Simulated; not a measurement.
The numbers below are computed, except where a source is named.
Species: Sg V. Configuration: [Rn] 5f14 7d2 (not the ground configuration). Level of theory: Dirac Kohn-Sham, AM05, spin-unpolarised, spherical densities, finite nucleus; open shells fill j = l - 1/2 first; Fermi nuclear charge, rms radius 5.97 fm (estimated from 0.836 A^(1/3) + 0.57 fm) (a radial shooting solver on a logarithmic mesh with Libxc functionals).

X-ray form factor f0, the Fourier transform of the density (f0(0) = 102):

sin(theta)/lambda (1/angstrom),f0 (electrons)
0.05,100.801
0.1,97.870
0.15,94.272
0.2,90.388
0.25,86.162
0.3,81.653
0.4,72.702
0.5,64.890
0.6,58.451
0.8,48.782
1,41.891
1.25,35.524
1.5,30.524
2,22.692

The calculation behind this took 0.23 s of wall time on one thread of Arm Neoverse V2. The host was shared with other jobs, which can slow a run.
